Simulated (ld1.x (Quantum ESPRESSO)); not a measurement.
Scattering properties, ultrasoft potential for Br (Z = 35)

| Property | Result |
| --- | --- |
| Element | bromine (Br) |
| Generator | ld1.x (Quantum ESPRESSO) 7.5 |
| Type | ultrasoft |
| Functional | PBEsol |
| Relativity | scalar-relativistic |
| Frozen core | [Ar] 3d10 |
| Valence charge | 7 |
| Reference configuration | 4s2 4p5 |
| Partial waves | 4s (bound): rcut 1.15, rcutus 1.30 bohr; 4s channel at -1.1 Ry: rcut 1.15, rcutus 1.30 bohr; 4p (bound): rcut 1.35, rcutus 1.85 bohr; 4p channel at 3.95 Ry: rcut 1.35, rcutus 1.85 bohr; 4d channel at -0.15 Ry: rcut 1.20, rcutus 1.55 bohr |
| Local potential | all-electron potential smoothed inside 1.25 bohr (lloc = -1) |
| Core correction | none |
| Augmentation charge | PSQ, inside the norm-conserving radii |

The phase is arctan(r·u′/u) with u = r·R(r), unwrapped; energies in Ry, scanned from -3 to 5 Ry. A pole is an energy at which the radial function vanishes at the test radius. The pseudo phase is shifted by a multiple of π to meet the all-electron one at the reference energy, and phase errors are pseudo minus all-electron; the curves can meet again beyond the range given. Levels narrower than the energy grid can be missing from the lists of poles.

Q: For each channel, where are the poles, and over which energies does the pseudopotential scatter like the atom?

A:

| channel | radius (bohr) | reference energy (Ry) | poles, all-electron | poles, pseudo | unbroken range about the reference energy with phases within 0.05 rad | phase error 1 Ry above the reference energy (rad) |
| --- | --- | --- | --- | --- | --- | --- |
| s | 1.99 | -1.48 | 0.39 | 0.39 | the whole range | +0.000 |
| p | 1.99 | -0.58 | 2.06 | 2.06 | the whole range | -0.000 |
| d | 1.99 | -0.15 | 4.89 | 3.76 | below 1.0 | -0.028 |

Note: ghost state, extra bound levels that the all-electron valence spectrum of the same l lacks: s at -42.3 eV. A true bound ghost makes a file unfit for plane-wave use.

Phases in the p channel:

```csv
E (Ry),all-electron,pseudo
-3.00,1.173,1.172
-2.76,1.141,1.140
-2.52,1.102,1.101
-2.28,1.052,1.051
-2.04,0.986,0.986
-1.80,0.897,0.896
-1.56,0.770,0.770
-1.32,0.583,0.583
-1.08,0.306,0.305
-0.84,-0.071,-0.072
-0.60,-0.473,-0.473
-0.36,-0.796,-0.796
-0.12,-1.019,-1.019
0.12,-1.168,-1.168
0.36,-1.272,-1.273
0.60,-1.348,-1.348
0.84,-1.406,-1.406
1.08,-1.451,-1.451
1.32,-1.488,-1.488
1.56,-1.519,-1.519
1.80,-1.545,-1.546
2.04,-1.569,-1.569
2.28,-1.590,-1.590
2.52,-1.609,-1.609
2.76,-1.627,-1.627
3.00,-1.644,-1.644
3.24,-1.661,-1.661
3.48,-1.677,-1.677
3.72,-1.694,-1.694
3.96,-1.710,-1.710
4.20,-1.728,-1.728
4.44,-1.746,-1.746
4.68,-1.766,-1.766
4.92,-1.787,-1.787
```

The calculation behind this took 1.7 s on one thread (processor not recorded).
